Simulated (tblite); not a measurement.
Compound: C₆H₁₁BSi.
SMILES with atom numbers: `[CH2:1]=[CH:2][C@H:3]1[BH:4][CH:5]=[C:6]([SiH3:7])[CH2:8]1` (hydrogens: H9, H10 on C1; H11 on C2; H12 on C3; H13 on B4; H14 on C5; H15, H16, H17 on Si7; H18, H19 on C8)

Computed with GFN2-xTB (tblite), gas phase: L-BFGS steps from a force-field or distance-geometry start until the largest atomic force falls under 0.01 eV/Å.

The end geometry, which sets the zero of energy:
```
atom  x, y, z in Å
C1     -3.3676    0.2804   -0.2509
C2     -2.0860    0.2461   -0.5697
C3     -0.9949   -0.2888    0.3020
B4     -0.3731   -1.6483   -0.2565
C5      1.1197   -1.3674   -0.4322
C6      1.4140   -0.0969   -0.0782
Si7     3.1089    0.7233   -0.1240
C8      0.2132    0.6707    0.3839
H9     -3.7253   -0.0711    0.7035
H10    -4.1146    0.6543   -0.9309
H11    -1.7616    0.6035   -1.5399
H12    -1.4121   -0.4464    1.3020
H13    -0.9677   -2.6281   -0.4750
H14     1.8957   -2.0316   -0.7876
H15     3.0072    1.9693   -0.8909
H16     4.0733   -0.1789   -0.7520
H17     3.5209    1.0292    1.2496
H18     0.3710    1.0378    1.4012
H19     0.0690    1.5521   -0.2465
```

Question: These geometries come from the run, each turned onto the end geometry. Order them by energy, lowest first.
A.
```
atom  x, y, z in Å
C1     -3.3700    0.3509   -0.1729
C2     -2.1430    0.1771   -0.6302
C3     -0.9927   -0.2941    0.1958
B4     -0.3482   -1.6792   -0.2554
C5      1.1607   -1.4246   -0.3035
C6      1.4332   -0.1232   -0.0584
Si7     3.1169    0.7302   -0.0220
C8      0.1969    0.6882    0.1816
H9     -3.6140    0.1928    0.8665
H10    -4.1817    0.6611   -0.8096
H11    -1.9216    0.3597   -1.6757
H12    -1.3539   -0.4048    1.2254
H13    -0.9357   -2.6597   -0.4842
H14     1.9573   -2.1291   -0.5060
H15     2.8979    2.1745   -0.1654
H16     3.9494    0.2511   -1.1252
H17     3.7706    0.4620    1.2616
H18     0.2786    1.2578    1.1089
H19     0.0894    1.4185   -0.6234
```
B.
```
atom  x, y, z in Å
C1     -3.4039    0.2832   -0.1778
C2     -2.1571    0.2063   -0.6090
C3     -0.9922   -0.2589    0.2010
B4     -0.3477   -1.6471   -0.2452
C5      1.1584   -1.3887   -0.3045
C6      1.4303   -0.0857   -0.0701
Si7     3.1436    0.7019   -0.0316
C8      0.1958    0.7276    0.1733
H9     -3.6775    0.0114    0.8290
H10    -4.2091    0.6097   -0.8148
H11    -1.9268    0.4814   -1.6315
H12    -1.3348   -0.3735    1.2363
H13    -0.9333   -2.6325   -0.4577
H14     1.9587   -2.0879   -0.5090
H15     3.0009    2.1501   -0.2055
H16     3.9629    0.1409   -1.1073
H17     3.7586    0.4168    1.2677
H18     0.2847    1.3000    1.0993
H19     0.0785    1.4543   -0.6348
```
C.
```
atom  x, y, z in Å
C1     -3.0771    0.7883   -0.2628
C2     -2.1920   -0.1179   -0.6362
C3     -1.0296   -0.5436    0.2223
B4     -0.2486   -1.8485   -0.2363
C5      1.2166   -1.4256   -0.3503
C6      1.3594   -0.1129   -0.0621
Si7     2.9803    0.8504   -0.0401
C8      0.0641    0.5546    0.2803
H9     -3.0214    1.2625    0.7044
H10    -3.8862    1.1030   -0.9004
H11    -2.2689   -0.5744   -1.6146
H12    -1.4158   -0.6799    1.2394
H13    -0.7227   -2.8965   -0.4342
H14     2.0748   -2.0239   -0.6255
H15     2.6823    2.2856   -0.0134
H16     3.7451    0.5316   -1.2460
H17     3.7435    0.4735    1.1545
H18     0.1265    1.0282    1.2647
H19    -0.1403    1.3548   -0.4359
```
D.
```
atom  x, y, z in Å
C1     -3.3769    0.2843   -0.2303
C2     -2.1079    0.2108   -0.5895
C3     -0.9945   -0.2808    0.2779
B4     -0.3609   -1.6473   -0.2464
C5      1.1328   -1.3642   -0.4067
C6      1.4141   -0.0811   -0.0879
Si7     3.1203    0.7175   -0.0942
C8      0.2009    0.6976    0.3195
H9     -3.7108    0.0053    0.7560
H10    -4.1419    0.6241   -0.9076
H11    -1.8094    0.4963   -1.5907
H12    -1.3914   -0.4178    1.2894
H13    -0.9529   -2.6323   -0.4468
H14     1.9180   -2.0364   -0.7259
H15     3.0245    2.0709   -0.6473
H16     4.0255   -0.0985   -0.9036
H17     3.6053    0.7943    1.2885
H18     0.3435    1.1262    1.3147
H19     0.0516    1.5404   -0.3611
```
E.
```
atom  x, y, z in Å
C1     -3.0270    0.7762   -0.2989
C2     -2.1726   -0.1830   -0.5718
C3     -1.0259   -0.5465    0.3297
B4     -0.2636   -1.8197   -0.2181
C5      1.2014   -1.4286   -0.2876
C6      1.3455   -0.1071   -0.0465
Si7     2.9704    0.8525   -0.0814
C8      0.0600    0.5630    0.3243
H9     -2.9498    1.3264    0.6237
H10    -3.8215    1.0248   -0.9729
H11    -2.2373   -0.7108   -1.5163
H12    -1.4107   -0.6483    1.3553
H13    -0.7886   -2.7307   -0.7026
H14     2.0550   -2.0117   -0.5751
H15     2.6673    2.2783   -0.0239
H16     3.7120    0.5086   -1.3032
H17     3.7162    0.4705    1.1079
H18     0.1578    1.0750    1.2915
H19    -0.1986    1.3201   -0.4262
```

Answer: D (0.003 eV), B (0.010 eV), A (0.019 eV), C (0.107 eV), E (0.192 eV).

In the order of the answer:

```tsv
step	E above end (eV)	largest force (eV/Å)	rms force component (eV/Å)	rms distance from end (Å)	rms bond change (Å)	bond most changed (Å)
153	0.003	0.03	0.011	0.112	0.001	Si7–H15 -0.001
97	0.010	0.03	0.011	0.308	0.001	C6–Si7 +0.003
80	0.019	0.06	0.022	0.329	0.002	C6–Si7 +0.005
38	0.107	0.05	0.016	0.631	0.003	C2–C3 +0.011
4	0.192	0.37	0.127	0.656	0.007	C3–B4 -0.014
```

The cost below is that of the whole relaxation. Hardware: one thread of an Arm Neoverse N1, no GPU, shared host with 64 logical CPUs at a one-minute load of 63. Cost: 2.3 s wall.
